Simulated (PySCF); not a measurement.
# Computed vibrations of ThS2

ThS2 (singlet). PySCF 2.14.0, RKS BP86, Th Stuttgart RSC 1997 with ECP60, S def2-SVP; non-relativistic Hamiltonian with scalar-relativistic core potentials where named; density fitting; no spin-orbit coupling. Central differences of gradients.

```xyz
3

Th    0.0000    0.0000    0.0000
S     0.0000    0.0000    2.4589
S     0.0000    0.0000   -2.4589
```

Run from Python with OMP_NUM_THREADS=2. Where DIIS fails, smearing, a level shift and second-order steps follow.
It took 21 s on 2 threads of Arm Neoverse V2, on a shared host.

(1) What are the harmonic wavenumbers and infrared intensities?

(2) Is this a minimum?

Answers

(1) Modes are labelled in D∞h; negative numbers are unstable modes, those under 60 cm⁻¹ near the noise; a finer grid moves soft modes by up to 10 cm⁻¹.
| cm⁻¹ | km/mol | symmetry |
| --- | --- | --- |
| -86 | – | πu |
| -86 | – | πu |
| 410 | 196.9 | σu+ |
| 412 | 0.0 | σg+ |

(2) No: 2 unstable; the lowest moves the atoms so:
```
Th   0.19  0.00  0.00
S   -0.69  0.00  0.00
S   -0.69  0.00  0.00
```
